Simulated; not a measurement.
Input:

Input:
```yaml
crystal:
  periodic: [false, false, false]
  atoms:
    - {symbol: C, position_ang: [-1.72505937, -1.18412568, -0.36397667]}
    - {symbol: C, position_ang: [-0.93426752, 0.13411026, -0.44398793]}
    - {symbol: C, position_ang: [-1.69408562, 1.24415451, 0.30432867]}
    - {symbol: C, position_ang: [-0.74001383, 0.53700129, -1.91689113]}
    - {symbol: Si, position_ang: [0.72692634, -0.10434728, 0.34545407]}
    - {symbol: F, position_ang: [0.60481136, -0.52290722, 1.87194669]}
    - {symbol: F, position_ang: [1.60200761, 1.21945016, 0.29987674]}
    - {symbol: F, position_ang: [1.57065179, -1.23878331, -0.37667227]}
    - {symbol: H, position_ang: [-2.70624892, -1.04978039, -0.82819366]}
    - {symbol: H, position_ang: [-1.88642653, -1.49804033, 0.66883351]}
    - {symbol: H, position_ang: [-1.21688567, -1.99430066, -0.88995635]}
    - {symbol: H, position_ang: [-2.67513454, 1.38952467, -0.15685408]}
    - {symbol: H, position_ang: [-1.85470054, 0.98921420, 1.35336963]}
    - {symbol: H, position_ang: [-1.16342316, 2.19705291, 0.26357774]}
    - {symbol: H, position_ang: [-1.71673108, 0.67916083, -2.38815866]}
    - {symbol: H, position_ang: [-0.20791686, -0.23137361, -2.48058562]}
    - {symbol: H, position_ang: [-0.18618034, 1.47272543, -2.01158764]}
basis:
  gaussian:
    orbitals: def2-TZVPD
hamiltonian:
  xc: {name: SVWN5}
magnetization: {spin_polarized: true, initial_magnetization: 2}
```

Problem. Predict the final energy.

Solution. -742.51512 Eh (SVWN5/def2-TZVPD). The basis has 392 functions.

This state (charge 0, triplet) is run at the relaxed geometry of the species with charge 0 and multiplicity 1, and is a spin state other than that species' own.
